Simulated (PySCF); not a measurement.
Cartesian coordinates in Å; atom numbers follow the order of the lines, from 1:
```xyz
17

Zr   -1.2932   -1.3170    0.0108
F    -0.8768   -0.9236    1.8840
F    -0.9140   -0.8980   -1.8649
N     1.1017   -0.9175    0.0119
C     1.3977    0.4671   -0.3570
C     0.4416    1.4111    0.3511
N    -0.9401    1.0845   -0.0015
H     1.3970   -1.1164    0.9685
H     1.5798   -1.5732   -0.6052
H     2.4378    0.7554   -0.1260
H     1.2633    0.5540   -1.4460
H     0.5420    1.2898    1.4406
H     0.7071    2.4544    0.1071
H    -1.1565    1.3733   -0.9563
H    -1.5987    1.5501    0.6218
F    -3.1917   -0.9867    0.0178
F    -0.9255   -3.2079    0.0037
```

Geometry: PBE0-D3(BJ)/def2-SVP; GIAO shifts from PySCF, gas phase, scalar relativity only through the core potential, averaged over equivalent atoms.

At PBE0/pcSseg-1 (def2-TZVP on Zr) (216 basis functions, 73 s wall time on 1 thread of an Arm Neoverse V1, shared host):
```
          atoms  δ (ppm)
        F16/F17    128.8
          F2/F3     79.8
          N4/N7     53.9
          C5/C6     43.2
H10/H11/H12/H13     2.88
  H8/H9/H14/H15     1.72
```

Referencing at the same level of theory: 19F (σref 177.25) against CFCl3; 15N (σref 265.67) vs NH3; 13C (σref 184.41) and 1H (σref 31.27) against TMS.

Predict the values at KT2/pcSseg-1 (def2-TZVP on Zr) on the same geometry.

Results:


```csv
atoms,δ at KT2/pcSseg-1 (def2-TZVP on Zr),change
F16/F17,129.2,+0.4
F2/F3,82.1,+2.3
N4/N7,57.9,+4.0
C5/C6,45.4,+2.2
H10/H11/H12/H13,2.98,+0.10
H8/H9/H14/H15,1.74,+0.02
```

Shifts are taken against calculated references (same method and geometry level): 19F (σref 138.57) vs CFCl3; NH3 for 15N (σref 264.30); 13C (σref 183.22), 1H (σref 31.18) against TMS.

The largest change is at N4/N7 (nitrogen bonded to C, Zr, 2 H). Cost: 216 basis functions, 67 s wall time on 1 thread of an Arm Neoverse V1, shared host.

Zr is described by an effective core potential, so it has no shielding of its own here; spin–orbit effects on the atoms bonded to it, which can be large, are absent, and the values of these neighbours are rough. Unscaled 19F shifts against computed CFCl3 carry errors that often reach 10 to 50 ppm. Experimental scales use liquid or dissolved standards, which lie at an offset from isolated NH3 (liquid NH3: subtract about 20 ppm).
